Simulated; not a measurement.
Geometry optimisation of C3H10GaN, SMILES `C[NH][Ga]([CH3])[CH3]`.

```yaml
crystal:
  periodic: [false, false, false]
  atoms:
    - {symbol: C, position_ang: [-1.301330, 0.312340, 1.974110]}
    - {symbol: N, position_ang: [-0.305830, -0.449460, 1.229010]}
    - {symbol: Ga, position_ang: [0.364390, -0.150400, -0.457410]}
    - {symbol: C, position_ang: [1.747200, -1.515690, -1.068700]}
    - {symbol: C, position_ang: [-0.359480, 1.468450, -1.458920]}
    - {symbol: H, position_ang: [-2.171840, -0.301860, 2.234420]}
    - {symbol: H, position_ang: [-0.888360, 0.725850, 2.901460]}
    - {symbol: H, position_ang: [-1.644080, 1.142310, 1.353430]}
    - {symbol: H, position_ang: [0.024000, -1.233990, 1.782380]}
    - {symbol: H, position_ang: [2.144220, -1.254950, -2.052040]}
    - {symbol: H, position_ang: [1.306390, -2.513130, -1.131890]}
    - {symbol: H, position_ang: [2.580830, -1.564880, -0.364270]}
    - {symbol: H, position_ang: [-0.197620, 2.381850, -0.881640]}
    - {symbol: H, position_ang: [0.135270, 1.582640, -2.426190]}
    - {symbol: H, position_ang: [-1.433750, 1.370930, -1.633750]}
basis:
  gaussian: {orbitals: def2-TZVP}
hamiltonian: {xc: pbe0, dispersion: d4}
relax: {f_tol: 0.005, max_steps: 150}
```

```sh
$ dft run in.yaml --threads 2 --pin off --events-out ev --progress --plain --backend cuda
```

Output, abridged:

```
Functional definition: PBE0
mean field -57131.89156595 eV, -2099.5582896617 hartree, gradient 5.6e-5 eV, S^2 0.000000; 0 other end points of the search recorded, 0 dependent functions left out
relax step   1: F+E_penalty+E_count = -57132.13233700 eV  Δ(F+E_penalty+E_count) = +0.000e0 eV  max|allowed force component| = 6.108e-1 eV/Å  Δτ_max = 0.0000 Å  (28 SCF iters, accepted)
mean field -57131.96139024 eV, -2099.5608556572 hartree, gradient 6.0e-6 eV, S^2 0.000000; 0 other end points of the search recorded, 0 dependent functions left out
relax step   2: F+E_penalty+E_count = -57132.20607424 eV  Δ(F+E_penalty+E_count) = -7.374e-2 eV  max|allowed force component| = 2.509e-1 eV/Å  Δτ_max = 0.0791 Å  (32 SCF iters, accepted)
mean field -57131.96818065 eV, -2099.5611051999 hartree, gradient 5.8e-6 eV, S^2 0.000000; 0 other end points of the search recorded, 0 dependent functions left out
relax step   3: F+E_penalty+E_count = -57132.21450149 eV  Δ(F+E_penalty+E_count) = -8.427e-3 eV  max|allowed force component| = 8.352e-2 eV/Å  Δτ_max = 0.0253 Å  (32 SCF iters, accepted)
mean field -57131.96875620 eV, -2099.5611263510 hartree, gradient 5.6e-6 eV, S^2 0.000000; 0 other end points of the search recorded, 0 dependent functions left out
relax step   4: F+E_penalty+E_count = -57132.21510746 eV  Δ(F+E_penalty+E_count) = -6.060e-4 eV  max|allowed force component| = 2.384e-2 eV/Å  Δτ_max = 0.0076 Å  (33 SCF iters, accepted)
mean field -57131.96883116 eV, -2099.5611291059 hartree, gradient 5.6e-6 eV, S^2 0.000000; 0 other end points of the search recorded, 0 dependent functions left out
relax step   5: F+E_penalty+E_count = -57132.21522326 eV  Δ(F+E_penalty+E_count) = -1.158e-4 eV  max|allowed force component| = 1.106e-2 eV/Å  Δτ_max = 0.0113 Å  (32 SCF iters, accepted)
mean field -57131.96883871 eV, -2099.5611293831 hartree, gradient 5.7e-6 eV, S^2 0.000000; 0 other end points of the search recorded, 0 dependent functions left out
relax step   6: F+E_penalty+E_count = -57132.21526782 eV  Δ(F+E_penalty+E_count) = -4.456e-5 eV  max|allowed force component| = 1.363e-2 eV/Å  Δτ_max = 0.0103 Å  (31 SCF iters, accepted)
mean field -57131.96884726 eV, -2099.5611296976 hartree, gradient 5.7e-6 eV, S^2 0.000000; 0 other end points of the search recorded, 0 dependent functions left out
relax step   7: F+E_penalty+E_count = -57132.21535181 eV  Δ(F+E_penalty+E_count) = -8.399e-5 eV  max|allowed force component| = 1.956e-2 eV/Å  Δτ_max = 0.0317 Å  (30 SCF iters, accepted)
mean field -57131.96888497 eV, -2099.5611310831 hartree, gradient 5.7e-6 eV, S^2 0.000000; 0 other end points of the search recorded, 0 dependent functions left out
relax step   8: F+E_penalty+E_count = -57132.21541732 eV  Δ(F+E_penalty+E_count) = -6.551e-5 eV  max|allowed force component| = 4.982e-2 eV/Å  Δτ_max = 0.0349 Å  (30 SCF iters, accepted)
mean field -57131.96902827 eV, -2099.5611363495 hartree, gradient 5.7e-6 eV, S^2 0.000000; 0 other end points of the search recorded, 0 dependent functions left out
relax step   9: F+E_penalty+E_count = -57132.21552754 eV  Δ(F+E_penalty+E_count) = -1.102e-4 eV  max|allowed force component| = 5.306e-2 eV/Å  Δτ_max = 0.0222 Å  (31 SCF iters, accepted)
mean field -57131.96935479 eV, -2099.5611483489 hartree, gradient 5.7e-6 eV, S^2 0.000000; 0 other end points of the search recorded, 0 dependent functions left out
relax step  10: F+E_penalty+E_count = -57132.21580639 eV  Δ(F+E_penalty+E_count) = -2.788e-4 eV  max|allowed force component| = 5.406e-2 eV/Å  Δτ_max = 0.0279 Å  (31 SCF iters, accepted)
mean field -57131.96968877 eV, -2099.5611606224 hartree, gradient 5.9e-6 eV, S^2 0.000000; 0 other end points of the search recorded, 0 dependent functions left out
relax step  11: F+E_penalty+E_count = -57132.21606222 eV  Δ(F+E_penalty+E_count) = -2.558e-4 eV  max|allowed force component| = 9.091e-2 eV/Å  Δτ_max = 0.0651 Å  (31 SCF iters, accepted)
mean field -57131.97014413 eV, -2099.5611773566 hartree, gradient 5.6e-6 eV, S^2 0.000000; 0 other end points of the search recorded, 0 dependent functions left out
relax step  12: F+E_penalty+E_count = -57132.21652883 eV  Δ(F+E_penalty+E_count) = -4.666e-4 eV  max|allowed force component| = 6.906e-2 eV/Å  Δτ_max = 0.0227 Å  (31 SCF iters, accepted)
mean field -57131.97100498 eV, -2099.5612089921 hartree, gradient 5.9e-6 eV, S^2 0.000000; 0 other end points of the search recorded, 0 dependent functions left out
relax step  13: F+E_penalty+E_count = -57132.21746006 eV  Δ(F+E_penalty+E_count) = -9.312e-4 eV  max|allowed force component| = 5.496e-2 eV/Å  Δτ_max = 0.0684 Å  (31 SCF iters, accepted)
mean field -57131.96981100 eV, -2099.5611651144 hartree, gradient 6.2e-6 eV, S^2 0.000000; 0 other end points of the search recorded, 0 dependent functions left out
relax step  14: F+E_penalty+E_count = -57132.21633441 eV  Δ(F+E_penalty+E_count) = +1.126e-3 eV  max|allowed force component| = 2.017e-1 eV/Å  Δτ_max = 0.1181 Å  (30 SCF iters, rejected (line search))
mean field -57131.97107448 eV, -2099.5612115464 hartree, gradient 5.7e-6 eV, S^2 0.000000; 0 other end points of the search recorded, 0 dependent functions left out
relax step  15: F+E_penalty+E_count = -57132.21749798 eV  Δ(F+E_penalty+E_count) = -3.792e-5 eV  max|allowed force component| = 3.500e-2 eV/Å  Δτ_max = 0.0308 Å  (31 SCF iters, accepted)
mean field -57131.97226948 eV, -2099.5612554617 hartree, gradient 5.8e-6 eV, S^2 0.000000; 0 other end points of the search recorded, 0 dependent functions left out
relax step  16: F+E_penalty+E_count = -57132.21865408 eV  Δ(F+E_penalty+E_count) = -1.156e-3 eV  max|allowed force component| = 2.228e-2 eV/Å  Δτ_max = 0.0559 Å  (30 SCF iters, accepted)
mean field -57131.97051495 eV, -2099.5611909837 hartree, gradient 6.2e-6 eV, S^2 0.000000; 0 other end points of the search recorded, 0 dependent functions left out
relax step  17: F+E_penalty+E_count = -57132.21686292 eV  Δ(F+E_penalty+E_count) = +1.791e-3 eV  max|allowed force component| = 2.128e-1 eV/Å  Δτ_max = 0.1120 Å  (31 SCF iters, rejected (line search))
[...]
relax step  24: F+E_penalty+E_count = -57132.22201662 eV  Δ(F+E_penalty+E_count) = -4.176e-4 eV  max|allowed force component| = 7.529e-2 eV/Å  Δτ_max = 0.0607 Å  (30 SCF iters, accepted)
mean field -57131.97618057 eV, -2099.5613991917 hartree, gradient 5.8e-6 eV, S^2 0.000000; 0 other end points of the search recorded, 0 dependent functions left out
relax step  25: F+E_penalty+E_count = -57132.22251554 eV  Δ(F+E_penalty+E_count) = -4.989e-4 eV  max|allowed force component| = 5.836e-2 eV/Å  Δτ_max = 0.0282 Å  (31 SCF iters, accepted)
mean field -57131.97666220 eV, -2099.5614168910 hartree, gradient 5.8e-6 eV, S^2 0.000000; 0 other end points of the search recorded, 0 dependent functions left out
relax step  26: F+E_penalty+E_count = -57132.22300202 eV  Δ(F+E_penalty+E_count) = -4.865e-4 eV  max|allowed force component| = 1.092e-2 eV/Å  Δτ_max = 0.0251 Å  (31 SCF iters, accepted)
mean field -57131.97695522 eV, -2099.5614276595 hartree, gradient 5.8e-6 eV, S^2 0.000000; 0 other end points of the search recorded, 0 dependent functions left out
relax step  27: F+E_penalty+E_count = -57132.22329086 eV  Δ(F+E_penalty+E_count) = -2.888e-4 eV  max|allowed force component| = 1.286e-2 eV/Å  Δτ_max = 0.0407 Å  (31 SCF iters, accepted)
mean field -57131.97604302 eV, -2099.5613941366 hartree, gradient 6.1e-6 eV, S^2 0.000000; 0 other end points of the search recorded, 0 dependent functions left out
relax step  28: F+E_penalty+E_count = -57132.22236656 eV  Δ(F+E_penalty+E_count) = +9.243e-4 eV  max|allowed force component| = 1.392e-1 eV/Å  Δτ_max = 0.0923 Å  (31 SCF iters, rejected (line search))
mean field -57131.97714452 eV, -2099.5614346162 hartree, gradient 5.8e-6 eV, S^2 0.000000; 0 other end points of the search recorded, 0 dependent functions left out
relax step  29: F+E_penalty+E_count = -57132.22347108 eV  Δ(F+E_penalty+E_count) = -1.802e-4 eV  max|allowed force component| = 1.440e-2 eV/Å  Δτ_max = 0.0295 Å  (30 SCF iters, accepted)
mean field -57131.97707322 eV, -2099.5614319958 hartree, gradient 6.0e-6 eV, S^2 0.000000; 0 other end points of the search recorded, 0 dependent functions left out
relax step  30: F+E_penalty+E_count = -57132.22338557 eV  Δ(F+E_penalty+E_count) = +8.551e-5 eV  max|allowed force component| = 7.585e-2 eV/Å  Δτ_max = 0.0700 Å  (31 SCF iters, rejected (line search))
mean field -57131.96608795 eV, -2099.5610282947 hartree, gradient 5.9e-6 eV, S^2 0.000000; 0 other end points of the search recorded, 0 dependent functions left out
relax step  31: F+E_penalty+E_count = -57132.21280375 eV  Δ(F+E_penalty+E_count) = +1.067e-2 eV  max|allowed force component| = 5.492e-1 eV/Å  Δτ_max = 0.0211 Å  (31 SCF iters, rejected (line search))
mean field -57131.97722080 eV, -2099.5614374193 hartree, gradient 5.8e-6 eV, S^2 0.000000; 0 other end points of the search recorded, 0 dependent functions left out
relax step  32: F+E_penalty+E_count = -57132.22354164 eV  Δ(F+E_penalty+E_count) = -7.055e-5 eV  max|allowed force component| = 1.408e-3 eV/Å  Δτ_max = 0.0104 Å  (33 SCF iters, accepted)
mean field -57131.97741493 eV, -2099.5614445534 hartree, gradient 6.0e-6 eV, S^2 0.000000; 0 other end points of the search recorded, 0 dependent functions left out
relax step  33: F+E_penalty+E_count = -57132.22373673 eV  Δ(F+E_penalty+E_count) = -1.951e-4 eV  max|allowed force component| = 1.653e-2 eV/Å  Δτ_max = 0.0486 Å  (31 SCF iters, accepted)
mean field -57131.97742581 eV, -2099.5614449532 hartree, gradient 6.0e-6 eV, S^2 0.000000; 0 other end points of the search recorded, 0 dependent functions left out
relax step  34: F+E_penalty+E_count = -57132.22375208 eV  Δ(F+E_penalty+E_count) = -1.534e-5 eV  max|allowed force component| = 4.170e-2 eV/Å  Δτ_max = 0.0418 Å  (32 SCF iters, accepted)
mean field -57131.97753375 eV, -2099.5614489202 hartree, gradient 5.8e-6 eV, S^2 0.000000; 0 other end points of the search recorded, 0 dependent functions left out
relax step  35: F+E_penalty+E_count = -57132.22385606 eV  Δ(F+E_penalty+E_count) = -1.040e-4 eV  max|allowed force component| = 1.254e-2 eV/Å  Δτ_max = 0.0026 Å  (33 SCF iters, accepted)
mean field -57131.97756109 eV, -2099.5614499249 hartree, gradient 5.8e-6 eV, S^2 0.000000; 0 other end points of the search recorded, 0 dependent functions left out
relax step  36: F+E_penalty+E_count = -57132.22388066 eV  Δ(F+E_penalty+E_count) = -2.460e-5 eV  max|allowed force component| = 5.239e-4 eV/Å  Δτ_max = 0.0064 Å  (32 SCF iters, accepted)
mean field -57131.97758886 eV, -2099.5614509454 hartree, gradient 6.0e-6 eV, S^2 0.000000; 0 other end points of the search recorded, 0 dependent functions left out
relax step  37: F+E_penalty+E_count = -57132.22390556 eV  Δ(F+E_penalty+E_count) = -2.489e-5 eV  max|allowed force component| = 1.847e-3 eV/Å  Δτ_max = 0.0165 Å  (32 SCF iters, accepted)
mean field -57131.97757092 eV, -2099.5614502859 hartree, gradient 6.0e-6 eV, S^2 0.000000; 0 other end points of the search recorded, 0 dependent functions left out
relax step  38: F+E_penalty+E_count = -57132.22388151 eV  Δ(F+E_penalty+E_count) = +2.405e-5 eV  max|allowed force component| = 2.483e-2 eV/Å  Δτ_max = 0.0408 Å  (31 SCF iters, rejected (line search))
mean field -57131.97760804 eV, -2099.5614516500 hartree, gradient 6.0e-6 eV, S^2 0.000000; 0 other end points of the search recorded, 0 dependent functions left out
relax step  39: F+E_penalty+E_count = -57132.22392208 eV  Δ(F+E_penalty+E_count) = -1.653e-5 eV  max|allowed force component| = 4.577e-3 eV/Å  Δτ_max = 0.0201 Å  (33 SCF iters, accepted)
mean field -57131.97760804 eV, -2099.5614516500 hartree, gradient 5.8e-6 eV, S^2 0.000000; 1 other end points of the search recorded, 0 dependent functions left out
Total energy: -57132.22395959 eV, -2099.5705049027 hartree
Atom 0 at    -1.225627     0.380639     1.966942 Å, force    -0.000701     0.000402     0.000532 eV/Å
Atom 1 at    -0.239030    -0.405592     1.268882 Å, force     0.001328    -0.000745    -0.001244 eV/Å
Atom 2 at     0.360504    -0.185797    -0.442483 Å, force     0.000693     0.000789     0.000538 eV/Å
Atom 3 at     1.723735    -1.457251    -1.068557 Å, force     0.003023    -0.002878    -0.002387 eV/Å
Atom 4 at    -0.434186     1.303317    -1.455413 Å, force    -0.000222    -0.000133    -0.000061 eV/Å
Atom 5 at    -2.095985    -0.211803     2.278850 Å, force     0.000092     0.000016     0.000001 eV/Å
Atom 6 at    -0.821595     0.867269     2.864570 Å, force     0.000094    -0.000045    -0.000188 eV/Å
Atom 7 at    -1.597783     1.174389     1.314407 Å, force     0.000013    -0.000012     0.000044 eV/Å
Atom 8 at     0.136502    -1.153391     1.830595 Å, force    -0.000656     0.000117     0.000587 eV/Å
Atom 9 at     2.629465    -0.929138    -1.377686 Å, force    -0.004577    -0.002845     0.001737 eV/Å
Atom 10 at     1.361206    -2.011604    -1.938164 Å, force     0.002312     0.002627     0.004396 eV/Å
Atom 11 at     1.993792    -2.175836    -0.292687 Å, force    -0.001160     0.002988    -0.003858 eV/Å
Atom 12 at    -0.243006     2.255633    -0.954281 Å, force     0.000017    -0.000354     0.000054 eV/Å
Atom 13 at    -0.029700     1.363934    -2.466834 Å, force    -0.000089    -0.000054     0.000013 eV/Å
Atom 14 at    -1.518281     1.185241    -1.528141 Å, force    -0.000167     0.000129    -0.000165 eV/Å
Dipole moment:     0.006778    -0.033357     0.046333 e Å
```

It took 42 s on 2 threads of an AMD EPYC 7R13 on a shared host and a share of an NVIDIA H100 80 GB, with 0.91 GiB of host memory at the peak.
